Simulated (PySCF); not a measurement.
C₆H₉ClO.
SMILES: `CC1(C)C[C@@H]1C(=O)Cl`

Computed with TDDFT PBE0/def2-SVPD, vertical, gas phase, core orbitals frozen in the response (PySCF). One conformer (not necessarily the lowest) at the GFN2-xTB geometry, without solvent, vibrations or thermal averaging. Torsions of this conformer, `[CH3:1][C:2]1([CH3:3])[CH2:4][C@@H:5]1[C:6](=[O:7])[Cl:8]`: C4–C5–C6–O7 -22°.

Computed states:

```
state  E (eV)       f
   S1    5.17  0.0023
   S2    6.07   0.017
   S3    6.57   0.236
   S4    6.84   0.024
   S5    6.98   0.059
   S6    7.71  0.0040
   S7    7.81   0.012
   S8    7.89   0.029
```

Broadening: Gaussians 0.4 eV wide at half height, area fixed by f = 4.319×10⁻⁹ ∫ε dν̃. The cross-section is σ = 3.8235×10⁻²¹ ε cm², given in Mb (10⁻¹⁸ cm²). The width is an assumption, not a result. The curve ends short of the highest state used, and states not computed would add to its high-energy end.

Question: What does the envelope look like, and where are its maxima?

Answer: 
| E (eV) | σ (Mb) |
| --- | --- |
| 4.57 | 0.00 |
| 4.65 | 0.01 |
| 4.73 | 0.02 |
| 4.80 | 0.05 |
| 4.88 | 0.13 |
| 4.96 | 0.27 |
| 5.04 | 0.43 |
| 5.12 | 0.56 |
| 5.19 | 0.58 |
| 5.27 | 0.50 |
| 5.35 | 0.34 |
| 5.43 | 0.19 |
| 5.50 | 0.11 |
| 5.58 | 0.10 |
| 5.66 | 0.26 |
| 5.74 | 0.69 |
| 5.82 | 1.53 |
| 5.89 | 2.59 |
| 5.97 | 3.90 |
| 6.05 | 4.99 |
| 6.13 | 6.22 |
| 6.20 | 8.75 |
| 6.28 | 15.73 |
| 6.36 | 28.70 |
| 6.44 | 45.49 |
| 6.51 | 58.11 |
| 6.59 | 63.78 |
| 6.67 | 58.41 |
| 6.75 | 46.86 |
| 6.83 | 35.82 |
| 6.90 | 28.94 |
| 6.98 | 23.12 |
| 7.06 | 17.46 |
| 7.14 | 11.52 |
| 7.21 | 6.92 |
| 7.29 | 3.28 |

Maxima: 240 nm (5.17 eV), ε about 150, made up of S1 (100%); 188 nm (6.59 eV), ε about 17000, made up of S3 (95%) (ε in L mol⁻¹ cm⁻¹; maxima over ε = 5, shares over 10%).

Question: Coming from long wavelengths, where does ε first pass 100 L mol⁻¹ cm⁻¹?

Answer: At about 247 nm (5.01 eV), 0.16 eV below S1.

Question: On this curve, what absorbance would a 10⁻⁴ mol/L sample give at 248 nm over a 1 cm path?

Answer: 248 nm is 4.999 eV, where ε is about 92 L mol⁻¹ cm⁻¹, so A = ε c l ≈ 0.0092 (Beer–Lambert, with the gas-phase spectrum and the assumed width).

Question: What would ε be at 6.59 eV, the highest of these maxima, with half the width (0.2 eV)?

Answer: About 31300 L mol⁻¹ cm⁻¹ against 16700, a factor of about 1.9; a lone state at its own centre would give exactly 2.

Time and hardware: the TDDFT PBE0/def2-SVPD run behind this (17 atoms in its input) took 55 s (wall time) on one thread of Arm Neoverse V1, with a peak memory of 0.91 GiB. The host was shared with other jobs.
